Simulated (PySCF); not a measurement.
Highest harmonic wavenumber (cm⁻¹) of eight halogen compounds: PBE-D3(BJ) beside PBE0-D3(BJ), computed with PySCF for isolated molecules in the bases named; differences from unrounded values. The eight are the first of their class met in an unordered collection, after screening for sound electronic states; none was chosen by its value. Each level has its own optimised geometry.

| molecule | basis | PBE0-D3(BJ) | PBE-D3(BJ) | difference |
|---|---|---|---|---|
| 1-chloro-1-fluorocyclobutane (C₄H₆ClF), SMILES FC1(Cl)CCC1 | def2-SVP | 3184 | 3093 | -91 |
| 1,1-dichloro-2,2-difluoroethane (C2H2Cl2F2), SMILES ClC(C(F)F)Cl | def2-SVP | 3162 | ? | ? |
| C4H7F, SMILES CC1(F)CC1 | def2-SVP | 3262 | 3169 | -93 |
| C5H5Cl, SMILES C=C(Cl)C#CC | def2-SVP | 3305 | 3212 | -93 |
| dibromo(difluoro)methane (CBr2F2), SMILES FC(F)(Br)Br | def2-SVP | 1248 | 1176 | -72 |
| SeCl4, SMILES Cl[Se](Cl)(Cl)Cl | def2-SVP | 404 | 358 | -46 |
| C₃H₃F₃, SMILES F[C@H]1[C@H](F)[C@H]1F | def2-SVP | 3189 | ? | ? |
| Se(F)(Et) (C2H5FSe), SMILES CC[Se]F | def2-SVP | 3175 | ? | ? |

Question: Fill in the missing entries. (An estimate is asked for; the answer gives what the named calculation found.)

Answer: 
- C₃H₃F₃, SMILES F[C@H]1[C@H](F)[C@H]1F, PBE-D3(BJ): 3080
- C₃H₃F₃, SMILES F[C@H]1[C@H](F)[C@H]1F, difference: -108
- Se(F)(Et) (C2H5FSe), SMILES CC[Se]F, PBE-D3(BJ): 3084
- Se(F)(Et) (C2H5FSe), SMILES CC[Se]F, difference: -91
- 1,1-dichloro-2,2-difluoroethane (C2H2Cl2F2), SMILES ClC(C(F)F)Cl, PBE-D3(BJ): 3062
- 1,1-dichloro-2,2-difluoroethane (C2H2Cl2F2), SMILES ClC(C(F)F)Cl, difference: -99

PBE-D3(BJ) lies below PBE0-D3(BJ) in 8 and above it in 0 of the eight; the mean signed difference is -87 and the largest -108 cm⁻¹.
